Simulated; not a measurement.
Values are calculated unless marked as measured or tabulated.
All-electron atom: No95+ in [He] 2s2 2p3.

Code: a radial shooting solver on a logarithmic mesh with Libxc functionals. Model: Dirac Kohn-Sham, exchange-only PBE, spin-unpolarised, spherical densities, finite nucleus; open shells fill j = l - 1/2 first; Fermi nuclear charge, rms radius 5.9 fm (estimated from 0.836 A^(1/3) + 0.57 fm).

Energy parts (eV):
total: -536438.00
kinetic: 793332.43
electron-nucleus: -1345344.86
Hartree: 20202.95
exchange: -4628.51

Orbitals (lengths in bohr, moments of r in powers of bohr; <r^-3> diverges for s and p1/2; r(90%) holds 90 % of the orbital's charge):
| orbital | occ. | eigenvalue (eV) | r(90%) | <r> | <r^-3> | small-component weight |
|---|---|---|---|---|---|---|
| 1s1/2 | 2 | -162003.5 | 0.0218 | 0.01160 | - | 1.63e-01 |
| 2s1/2 | 2 | -40407.62 | 0.0746 | 0.04678 | - | 4.09e-02 |
| 2p1/2 | 2 | -39858.65 | 0.0635 | 0.03705 | - | 4.09e-02 |
| 2p3/2 | 1 | -32988.63 | 0.0779 | 0.04811 | 55400 | 3.35e-02 |
| 3s1/2 | 0 | -16779.66 | 0.168 | 0.1141 | - | 1.68e-02 |
| 3p1/2 | 0 | -16602.10 | 0.159 | 0.1049 | - | 1.67e-02 |
| 3p3/2 | 0 | -14613.09 | 0.180 | 0.1211 | 18030 | 1.47e-02 |

The highest occupied level is 2p3/2 at -32989 eV. For comparison, the ionisation energy in NIST's Atomic Spectra Database is 33200 eV (theoretical). In exact Kohn-Sham theory the highest level is minus the ionisation energy, but local and semilocal functionals leave it too shallow, through self-interaction and a potential that decays too fast; potentials with the right tail come closer. Summed over all electrons, <r^2> = 0.01205 bohr^2, which gives a Langevin (diamagnetic) susceptibility term of -0.00954 x 10^-6 cm^3/mol. The electron density at the nucleus is 1.38e+07 e/bohr^3.

Beside tabulated values, note that spin-unpolarised runs miss the spin-polarisation part of the exchange energy of open shells.

Cost: the run behind this took 0.04 s (wall time) on one thread (processor not recorded).
